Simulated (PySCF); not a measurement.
All values below come from PBE-D3(BJ)/def2-TZVP // r2SCAN-D4/def2-SVP (PySCF 2.14.0). All species are isolated molecules in the gas phase. One relaxed conformer stands for a flexible species; it need not be the lowest. 

Reference species: [Co(H2O)6]3+ (near-degenerate singlet) (charge +3, multiplicity 1).

| Property | Result |
|---|---|
| coordination number | 6 |
| charge on the central atom (Mulliken) | 0.27 e |
| mean distance from the central atom to its bonded neighbours | 1.923 Å |
| charge on the central atom (meta-Löwdin) | 1.24 e |

After one change: the coordination number hardly moves; the charge on the central atom (Mulliken) drops by 0.18 e; the mean distance from the central atom to its bonded neighbours rises by 0.055 Å; the charge on the central atom (meta-Löwdin) drops by 0.23 e.

### Question
Name the change that produced these shifts. The new species is one of these.
A. [Co(NH3)6]3+ (lower singlet)
B. [Co(H2O)2(NH3)4]3+ (lower singlet)
C. [Co(H2O)4(NH3)2]3+ (lower singlet)

### Answer
B, [Co(H2O)2(NH3)4]3+ (lower singlet)
